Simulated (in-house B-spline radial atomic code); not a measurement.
# Ionising Np4+ with different functionals

Computed with a B-spline radial code for spherical atoms: scalar-relativistic (spin-free X2C) Hamiltonian, Fermi nucleus of rms radius 5.74355 fm, spin-polarised at highest spin, spherical fractional occupations for the functionals, the average over the highest-spin determinants for Hartree-Fock. The ionisation energy is the difference of two self-consistent energies, [Rn] 5f3 → [Rn] 5f2, without Breit or QED terms; ε is the level of the shell that loses the electron (its least bound occupied spin orbital). There is no spin-orbit coupling in this Hamiltonian.

Hybrids are left out here: with spherical fractional occupations of an open shell their exact exchange keeps a self-interaction that integer-occupation calculations don't have.

```json
{"method": "Hartree-Fock", "rung": "Hartree-Fock", "ΔSCF (eV)": "47.30", "-ε(5f) (eV)": "49.07"}
{"method": "LDA VWN5", "rung": "LDA", "ΔSCF (eV)": "50.05", "-ε(5f) (eV)": "42.37"}
{"method": "LDA PW92", "rung": "LDA", "ΔSCF (eV)": "50.04", "-ε(5f) (eV)": "42.36"}
{"method": "LDA exchange-only", "rung": "LDA", "ΔSCF (eV)": "48.38", "-ε(5f) (eV)": "40.77"}
{"method": "PBE", "rung": "GGA", "ΔSCF (eV)": "49.84", "-ε(5f) (eV)": "42.18"}
{"method": "PBEsol", "rung": "GGA", "ΔSCF (eV)": "49.87", "-ε(5f) (eV)": "42.20"}
{"method": "BLYP", "rung": "GGA", "ΔSCF (eV)": "49.56", "-ε(5f) (eV)": "41.90"}
{"method": "RPBE", "rung": "GGA", "ΔSCF (eV)": "49.80", "-ε(5f) (eV)": "42.14"}
{"method": "PW91", "rung": "GGA", "ΔSCF (eV)": "49.90", "-ε(5f) (eV)": "42.23"}
{"method": "BP86", "rung": "GGA", "ΔSCF (eV)": "49.90", "-ε(5f) (eV)": "42.23"}
{"method": "AM05", "rung": "GGA", "ΔSCF (eV)": "49.89", "-ε(5f) (eV)": "42.21"}
{"method": "OLYP", "rung": "GGA", "ΔSCF (eV)": "50.26", "-ε(5f) (eV)": "42.55"}
{"method": "TPSS", "rung": "meta-GGA", "ΔSCF (eV)": "49.68", "-ε(5f) (eV)": "42.03"}
{"method": "SCAN", "rung": "meta-GGA", "ΔSCF (eV)": "49.66", "-ε(5f) (eV)": "42.07"}
{"method": "r2SCAN", "rung": "meta-GGA", "ΔSCF (eV)": "49.62", "-ε(5f) (eV)": "42.01"}
{"method": "revTPSS", "rung": "meta-GGA", "ΔSCF (eV)": "49.72", "-ε(5f) (eV)": "42.06"}
```

(1) How do they compare with the NIST value?

Answers

(1) NIST lists 48 eV ± 1.9 (tabulated theory, ground level to ground level). Errors run from -0.70 to +2.26 eV; all lie within about twice that uncertainty, so the table can't rank the methods. Hartree-Fock also lacks correlation.

Run times: 16 timed runs behind this took 0.6 to 1.1 s of wall time each (median 0.66 s), on one thread (processor not recorded).
